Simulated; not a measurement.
Nudged elastic band run: BClH6N2O

input.yaml

```yaml
crystal:
  periodic: [false, false, false]
  atoms:
    - { symbol: B, position_ang: [0.108011, -0.864455, 0.110822] }
    - { symbol: "N", position_ang: [-0.291754, -0.591936, 1.42728] }
    - { symbol: H, position_ang: [-0.7358, -1.268551, 2.003621] }
    - { symbol: H, position_ang: [-0.071866, 0.270707, 1.876191] }
    - { symbol: "N", position_ang: [0.772718, 0.053111, -0.716153] }
    - { symbol: H, position_ang: [1.05035, 0.951526, -0.386846] }
    - { symbol: H, position_ang: [1.077107, -0.174343, -1.634227] }
    - { symbol: Cl, position_ang: [-0.285515, -2.493038, -0.574489] }
    - { symbol: O, position_ang: [0.077412, 2.539908, 1.114948] }
    - { symbol: H, position_ang: [0.129826, 3.444752, 1.395157] }
    - { symbol: H, position_ang: [-0.754686, 2.449319, 0.667498] }
basis:
  gaussian: { orbitals: "6-31G*" }
hamiltonian:
  xc: hf
neb:
  order_check: false
  images: 7
  f_tol: 0.05
  max_iterations: 60
  final_atoms:
    - { symbol: B, position_ang: [0.69391442, 0.13394559, -0.59401358] }
    - { symbol: "N", position_ang: [-1.04445478, 0.75427663, 2.57925779] }
    - { symbol: H, position_ang: [-2.02770682, 0.56710066, 2.51496394] }
    - { symbol: H, position_ang: [-0.60444127, -0.07996883, 2.9208683] }
    - { symbol: "N", position_ang: [1.32220146, 0.20136403, -1.83980221] }
    - { symbol: H, position_ang: [1.72696241, -0.58067407, -2.2991907] }
    - { symbol: H, position_ang: [1.39078345, 1.06409426, -2.33143897] }
    - { symbol: Cl, position_ang: [0.62811256, -1.49496222, 0.21582543] }
    - { symbol: O, position_ang: [0.159163, 1.20700128, -0.00658683] }
    - { symbol: H, position_ang: [-0.25013442, 1.07442397, 0.85393938] }
    - { symbol: H, position_ang: [-0.91859701, 1.47039869, 3.26997945] }
  initial_path:
    images:
      - { positions_ang: [[0.108011, -0.864455, 0.110822], [-0.291754, -0.591936, 1.42728], [-0.7358, -1.268551, 2.003621], [-0.071866, 0.270707, 1.876191], [0.772718, 0.053111, -0.716153], [1.05035, 0.951526, -0.386846], [1.077107, -0.174343, -1.634227], [-0.285515, -2.493038, -0.574489], [0.077412, 2.539908, 1.114948], [0.129826, 3.444752, 1.395157], [-0.754686, 2.449319, 0.667498]] }
      - { positions_ang: [[0.07988769, -0.64991044, 0.08465208], [-0.21096035, -0.4403726, 1.54688286], [-0.75989726, -1.0167228, 2.11649764], [0.17486557, 0.27837096, 2.01114419], [0.91024912, 0.04000347, -0.73566587], [1.2365771, 0.48502055, -0.55140229], [1.24737661, 0.09939678, -1.49833837], [-0.62225097, -1.87847529, -0.6541166], [-0.06935541, 2.28950192, 0.9707792], [-0.26469601, 3.01288902, 1.09911546], [-0.64599309, 2.09729843, 0.89425371]] }
      - { positions_ang: [[0.05176439, -0.43536588, 0.05848215], [-0.1301667, -0.28880921, 1.66648571], [-0.78399452, -0.7648946, 2.22937428], [0.42159713, 0.28603492, 2.14609737], [1.04778025, 0.02689594, -0.75517874], [1.42280419, 0.0185151, -0.71595858], [1.41764622, 0.37313656, -1.36244973], [-0.95898694, -1.26391258, -0.73374421], [-0.21612282, 2.03909584, 0.8266104], [-0.65921802, 2.58102604, 0.80307392], [-0.53730018, 1.74527786, 1.12100942]] }
      - { positions_ang: [[0.02364108, -0.22082132, 0.03231223], [-0.04937304, -0.13724581, 1.78608857], [-0.80809178, -0.5130664, 2.34225092], [0.6683287, 0.29369888, 2.28105056], [1.18531137, 0.0137884, -0.7746916], [1.60903129, -0.44799035, -0.88051487], [1.58791583, 0.64687634, -1.2265611], [-1.29572291, -0.64934987, -0.81337181], [-0.36289023, 1.78868977, 0.6824416], [-1.05374003, 2.14916306, 0.50703238], [-0.42860728, 1.3932573, 1.34776513]] }
      - { positions_ang: [[-0.00448223, -0.00627676, 0.0061423], [0.03142061, 0.01431758, 1.90569142], [-0.83218905, -0.2612382, 2.45512756], [0.91506027, 0.30136284, 2.41600375], [1.32284249, 0.00068087, -0.79420447], [1.79525839, -0.9144958, -1.04507117], [1.75818543, 0.92061612, -1.09067246], [-1.63245888, -0.03478716, -0.89299942], [-0.50965764, 1.53828369, 0.5382728], [-1.44826203, 1.71730009, 0.21099084], [-0.31991437, 1.04123673, 1.57452083]] }
      - { positions_ang: [[0.17011693, 0.02877883, -0.14389667], [-0.23754824, 0.19930734, 2.07408302], [-1.13106849, -0.05415349, 2.47008665], [0.53518488, 0.20602992, 2.54221988], [1.32268224, 0.05085166, -1.05560391], [1.77818439, -0.83104036, -1.35860105], [1.66633494, 0.95648566, -1.40086409], [-1.06731602, -0.39983092, -0.61579321], [-0.34245248, 1.45546309, 0.4020579], [-1.14873013, 1.55658106, 0.37172798], [-0.46958503, 1.14852722, 1.99838549]] }
      - { positions_ang: [[0.34471609, 0.06383441, -0.29393564], [-0.50651709, 0.38429711, 2.24247461], [-1.42994793, 0.15293123, 2.48504575], [0.1553095, 0.11069701, 2.66843602], [1.32252198, 0.10102245, -1.31700334], [1.7611104, -0.74758493, -1.67213093], [1.57448444, 0.99235519, -1.71105572], [-0.50217316, -0.76487469, -0.33858699], [-0.17524732, 1.37264249, 0.26584299], [-0.84919823, 1.39586203, 0.53246511], [-0.61925569, 1.25581771, 2.42225014]] }
      - { positions_ang: [[0.51931526, 0.09889, -0.44397461], [-0.77548593, 0.56928687, 2.4108662], [-1.72882737, 0.36001594, 2.50000485], [-0.22456589, 0.01536409, 2.79465216], [1.32236172, 0.15119324, -1.57840278], [1.74403641, -0.6641295, -1.98566081], [1.48263394, 1.02822473, -2.02124734], [0.0629697, -1.12991845, -0.06138078], [-0.00804216, 1.28982188, 0.12962808], [-0.54966632, 1.235143, 0.69320224], [-0.76892635, 1.3631082, 2.8461148]] }
      - { positions_ang: [[0.69391442, 0.13394559, -0.59401358], [-1.04445478, 0.75427663, 2.57925779], [-2.02770682, 0.56710066, 2.51496394], [-0.60444127, -0.07996883, 2.9208683], [1.32220146, 0.20136403, -1.83980221], [1.72696241, -0.58067407, -2.2991907], [1.39078345, 1.06409426, -2.33143897], [0.62811256, -1.49496222, 0.21582543], [0.159163, 1.20700128, -0.00658683], [-0.25013442, 1.07442397, 0.85393938], [-0.91859701, 1.47039869, 3.26997945]] }
```

Command:

```bash
$ dft run input.yaml --threads 1 --pin off --max-ram 2048MiB --backend cpu --events-out ev --progress --plain --runs-dir out
```

Output, in part (warnings, iteration lines):

```
NEB end point (image 0): max|allowed force component| = 4.471e-2 eV/Å (the criterion of neb.relax_end_points is 1.000e-2)
NEB end point (image 8): max|allowed force component| = 1.046e-2 eV/Å (the criterion of neb.relax_end_points is 1.000e-2)
NEB iter   1: max|band force component| = 4.091e2 eV/Å  barrier→ = 85.8755 eV  barrier← = 86.5217 eV  Δτ_max = 0.2000 Å  (307 SCF iters)
NEB iter   2: max|band force component| = 7.634e1 eV/Å  barrier→ = 18.7065 eV  barrier← = 19.3526 eV  Δτ_max = 0.2000 Å  (252 SCF iters)
NEB iter   3: max|band force component| = 5.275e1 eV/Å  barrier→ = 12.2872 eV  barrier← = 12.9333 eV  Δτ_max = 0.2000 Å  (218 SCF iters)
NEB iter   4: max|band force component| = 2.202e1 eV/Å  barrier→ = 5.1990 eV  barrier← = 5.8451 eV  Δτ_max = 0.1999 Å  (239 SCF iters)
NEB iter   5: max|band force component| = 9.822e0 eV/Å  barrier→ = 2.2416 eV  barrier← = 2.8878 eV  Δτ_max = 0.1949 Å  (225 SCF iters)
NEB iter   6: max|band force component| = 4.661e0 eV/Å  barrier→ = 1.1281 eV  barrier← = 1.7743 eV  Δτ_max = 0.1921 Å  (220 SCF iters)
NEB iter   7: max|band force component| = 5.114e0 eV/Å  barrier→ = 1.0257 eV  barrier← = 1.6718 eV  Δτ_max = 0.1038 Å  (222 SCF iters)
NEB iter   8: max|band force component| = 5.592e0 eV/Å  barrier→ = 0.8822 eV  barrier← = 1.5283 eV  Δτ_max = 0.0506 Å  (222 SCF iters)
NEB iter   9: max|band force component| = 1.712e0 eV/Å  barrier→ = 0.6530 eV  barrier← = 1.2991 eV  Δτ_max = 0.1029 Å  (226 SCF iters)
NEB iter  10: max|band force component| = 6.628e-1 eV/Å  barrier→ = 1.0359 eV  barrier← = 1.6820 eV  Δτ_max = 0.2000 Å  (227 SCF iters)
NEB iter  11: max|band force component| = 1.137e0 eV/Å  barrier→ = 2.1307 eV  barrier← = 2.7769 eV  Δτ_max = 0.1030 Å  (223 SCF iters)
NEB iter  12: max|band force component| = 1.390e0 eV/Å  barrier→ = 2.4809 eV  barrier← = 3.1271 eV  Δτ_max = 0.0505 Å  (225 SCF iters)
NEB iter  13: max|band force component| = 1.390e0 eV/Å  barrier→ = 2.3009 eV  barrier← = 2.9470 eV  Δτ_max = 0.0504 Å  (229 SCF iters)
NEB iter  14: max|band force component| = 1.527e0 eV/Å  barrier→ = 2.1440 eV  barrier← = 2.7901 eV  Δτ_max = 0.0500 Å  (230 SCF iters)
NEB iter  15: max|band force component| = 1.578e0 eV/Å  barrier→ = 1.9562 eV  barrier← = 2.6024 eV  Δτ_max = 0.1008 Å  (230 SCF iters)
NEB iter  16: max|band force component| = 3.488e0 eV/Å  barrier→ = 1.7992 eV  barrier← = 2.4454 eV  Δτ_max = 0.0509 Å  (211 SCF iters)
NEB iter  17: max|band force component| = 2.232e0 eV/Å  barrier→ = 1.5996 eV  barrier← = 2.2458 eV  Δτ_max = 0.0502 Å  (230 SCF iters)
NEB iter  18: max|band force component| = 1.168e0 eV/Å  barrier→ = 1.4122 eV  barrier← = 2.0583 eV  Δτ_max = 0.0998 Å  (209 SCF iters)
NEB iter  19: max|band force component| = 1.471e0 eV/Å  barrier→ = 1.1435 eV  barrier← = 1.7897 eV  Δτ_max = 0.0501 Å  (214 SCF iters)
NEB iter  20: max|band force component| = 9.708e-1 eV/Å  barrier→ = 1.0285 eV  barrier← = 1.6747 eV  Δτ_max = 0.1009 Å  (232 SCF iters)
NEB iter  21: max|band force component| = 1.460e0 eV/Å  barrier→ = 0.8841 eV  barrier← = 1.5302 eV  Δτ_max = 0.1004 Å  (225 SCF iters)
NEB iter  22: max|band force component| = 1.404e0 eV/Å  barrier→ = 0.7457 eV  barrier← = 1.3919 eV  Δτ_max = 0.1004 Å  (228 SCF iters)
NEB iter  23: max|band force component| = 1.568e0 eV/Å  barrier→ = 0.6533 eV  barrier← = 1.2995 eV  Δτ_max = 0.2000 Å  (223 SCF iters)
NEB iter  24: max|band force component| = 9.241e-1 eV/Å  barrier→ = 0.4557 eV  barrier← = 1.1019 eV  Δτ_max = 0.2000 Å  (220 SCF iters)
NEB iter  25: max|band force component| = 6.937e-1 eV/Å  barrier→ = 0.3399 eV  barrier← = 0.9860 eV  Δτ_max = 0.0998 Å  (219 SCF iters)
NEB iter  26: max|band force component| = 1.337e0 eV/Å  barrier→ = 0.4846 eV  barrier← = 1.1307 eV  Δτ_max = 0.0500 Å  (227 SCF iters)
NEB iter  27: max|band force component| = 1.169e0 eV/Å  barrier→ = 0.4859 eV  barrier← = 1.1320 eV  CI = image 5  Δτ_max = 0.1000 Å  (232 SCF iters)
NEB iter  28: max|band force component| = 1.242e0 eV/Å  barrier→ = 0.6218 eV  barrier← = 1.2679 eV  CI = image 5  Δτ_max = 0.1992 Å  (227 SCF iters)
NEB iter  29: max|band force component| = 1.221e0 eV/Å  barrier→ = 0.8441 eV  barrier← = 1.4903 eV  CI = image 5  Δτ_max = 0.1992 Å  (224 SCF iters)
NEB iter  30: max|band force component| = 1.699e0 eV/Å  barrier→ = 1.2285 eV  barrier← = 1.8746 eV  CI = image 5  Δτ_max = 0.2000 Å  (223 SCF iters)
NEB iter  31: max|band force component| = 2.503e0 eV/Å  barrier→ = 1.8976 eV  barrier← = 2.5438 eV  CI = image 5  Δτ_max = 0.1981 Å  (222 SCF iters)
NEB iter  32: max|band force component| = 2.297e0 eV/Å  barrier→ = 2.3929 eV  barrier← = 3.0390 eV  CI = image 5  Δτ_max = 0.1919 Å  (226 SCF iters)
NEB iter  33: max|band force component| = 1.782e0 eV/Å  barrier→ = 2.6346 eV  barrier← = 3.2808 eV  CI = image 5  Δτ_max = 0.2000 Å  (232 SCF iters)
NEB iter  34: max|band force component| = 2.619e0 eV/Å  barrier→ = 2.2527 eV  barrier← = 2.8989 eV  CI = image 5  Δτ_max = 0.1008 Å  (232 SCF iters)
NEB iter  35: max|band force component| = 2.093e0 eV/Å  barrier→ = 1.9918 eV  barrier← = 2.6380 eV  CI = image 5  Δτ_max = 0.2000 Å  (226 SCF iters)
NEB iter  36: max|band force component| = 1.332e0 eV/Å  barrier→ = 1.4060 eV  barrier← = 2.0521 eV  CI = image 5  Δτ_max = 0.1997 Å  (222 SCF iters)
NEB iter  37: max|band force component| = 1.227e0 eV/Å  barrier→ = 0.9335 eV  barrier← = 1.5796 eV  CI = image 5  Δτ_max = 0.1986 Å  (228 SCF iters)
NEB iter  38: max|band force component| = 1.387e0 eV/Å  barrier→ = 0.7205 eV  barrier← = 1.3667 eV  CI = image 5  Δτ_max = 0.1987 Å  (220 SCF iters)
NEB iter  39: max|band force component| = 1.128e0 eV/Å  barrier→ = 0.4963 eV  barrier← = 1.1425 eV  CI = image 5  Δτ_max = 0.1980 Å  (217 SCF iters)
NEB iter  40: max|band force component| = 1.045e0 eV/Å  barrier→ = 0.3726 eV  barrier← = 1.0188 eV  CI = image 5  Δτ_max = 0.2000 Å  (220 SCF iters)
NEB iter  41: max|band force component| = 7.545e-1 eV/Å  barrier→ = 0.2566 eV  barrier← = 0.9028 eV  CI = image 5  Δτ_max = 0.1943 Å  (226 SCF iters)
NEB iter  42: max|band force component| = 4.641e-1 eV/Å  barrier→ = 0.1938 eV  barrier← = 0.8400 eV  CI = image 5  Δτ_max = 0.2000 Å  (223 SCF iters)
NEB iter  43: max|band force component| = 3.599e-1 eV/Å  barrier→ = 0.1849 eV  barrier← = 0.8310 eV  CI = image 5  Δτ_max = 0.2000 Å  (223 SCF iters)
NEB iter  44: max|band force component| = 1.121e0 eV/Å  barrier→ = 0.2346 eV  barrier← = 0.8807 eV  CI = image 5  Δτ_max = 0.1008 Å  (224 SCF iters)
NEB iter  45: max|band force component| = 1.172e0 eV/Å  barrier→ = 0.2330 eV  barrier← = 0.8792 eV  CI = image 5  Δτ_max = 0.1995 Å  (228 SCF iters)
NEB iter  46: max|band force component| = 1.297e0 eV/Å  barrier→ = 0.2535 eV  barrier← = 0.8997 eV  CI = image 5  Δτ_max = 0.1952 Å  (227 SCF iters)
NEB iter  47: max|band force component| = 1.701e0 eV/Å  barrier→ = 0.3177 eV  barrier← = 0.9639 eV  CI = image 5  Δτ_max = 0.1984 Å  (223 SCF iters)
NEB iter  48: max|band force component| = 1.859e0 eV/Å  barrier→ = 0.3167 eV  barrier← = 0.9628 eV  CI = image 5  Δτ_max = 0.1859 Å  (226 SCF iters)
NEB iter  49: max|band force component| = 2.063e0 eV/Å  barrier→ = 0.3370 eV  barrier← = 0.9831 eV  CI = image 5  Δτ_max = 0.1913 Å  (219 SCF iters)
NEB iter  50: max|band force component| = 1.966e0 eV/Å  barrier→ = 0.3812 eV  barrier← = 1.0273 eV  CI = image 5  Δτ_max = 0.1889 Å  (220 SCF iters)
NEB iter  51: max|band force component| = 1.849e0 eV/Å  barrier→ = 0.3749 eV  barrier← = 1.0210 eV  CI = image 5  Δτ_max = 0.1933 Å  (219 SCF iters)
NEB iter  52: max|band force component| = 1.591e0 eV/Å  barrier→ = 0.3782 eV  barrier← = 1.0243 eV  CI = image 2  Δτ_max = 0.2000 Å  (215 SCF iters)
NEB iter  53: max|band force component| = 2.466e0 eV/Å  barrier→ = 0.4726 eV  barrier← = 1.1188 eV  CI = image 5  Δτ_max = 0.1003 Å  (219 SCF iters)
NEB iter  54: max|band force component| = 2.813e0 eV/Å  barrier→ = 0.4523 eV  barrier← = 1.0985 eV  CI = image 5  Δτ_max = 0.2000 Å  (227 SCF iters)
NEB iter  55: max|band force component| = 3.348e0 eV/Å  barrier→ = 0.4883 eV  barrier← = 1.1345 eV  CI = image 5  Δτ_max = 0.1961 Å  (225 SCF iters)
NEB iter  56: max|band force component| = 4.142e0 eV/Å  barrier→ = 0.6204 eV  barrier← = 1.2665 eV  CI = image 5  Δτ_max = 0.1970 Å  (224 SCF iters)
NEB iter  57: max|band force component| = 3.861e0 eV/Å  barrier→ = 0.5083 eV  barrier← = 1.1544 eV  CI = image 5  Δτ_max = 0.2000 Å  (224 SCF iters)
NEB iter  58: max|band force component| = 3.913e0 eV/Å  barrier→ = 0.5729 eV  barrier← = 1.2191 eV  CI = image 5  Δτ_max = 0.2000 Å  (222 SCF iters)
NEB iter  59: max|band force component| = 3.800e0 eV/Å  barrier→ = 0.6133 eV  barrier← = 1.2594 eV  CI = image 5  Δτ_max = 0.2000 Å  (223 SCF iters)
NEB iter  60: max|band force component| = 3.572e0 eV/Å  barrier→ = 0.6550 eV  barrier← = 1.3012 eV  CI = image 5  Δτ_max = 0.2000 Å  (217 SCF iters)
Error: NEB band did not converge after 60 iterations: max|band force component| = 3.57e0 eV/Å (threshold 5.0e-2); raise `neb.max_iterations` in a new run, which can start from the last band evaluated (`neb.initial_path`, with `crystal.atoms` and `neb.final_atoms` set to its first and last images), …
```

It did not converge within its limit. The band didn't meet its force threshold, so its energies are provisional: the largest band force was still 3.57 eV/Å, and over the last iterations the top moved between 0.57 and 0.66 eV. Neighbouring images lie up to 4.2 Å apart, so the band is torn or far too coarse. The orbitals stay closed-shell, which can raise the energy where a bond breaks towards radicals; this wasn't checked here.

Final band (atoms are numbered from 1 in the order of the input):

```tsv
image	path coordinate (Å)	energy (eV)	B1–N2 (Å)	O9–H11 (Å)	B1–O9 (Å)
0	0.00	0.00	1.40	0.95	3.55
1	4.15	0.10	1.40	0.95	3.80
2	8.29	0.10	1.41	0.95	4.20
3	12.49	0.09	1.40	0.95	3.91
4	16.69	0.03	1.40	0.95	3.91
5	20.89	0.66	1.45	1.06	3.15
6	24.13	-0.19	1.71	2.78	1.40
7	27.36	-0.47	3.35	3.68	1.34
8	30.60	-0.65	3.67	3.46	1.34
```

Time of the run: 15 min on 1 thread of Arm Neoverse V1, with other jobs on the host, peak memory 0.19 GiB.
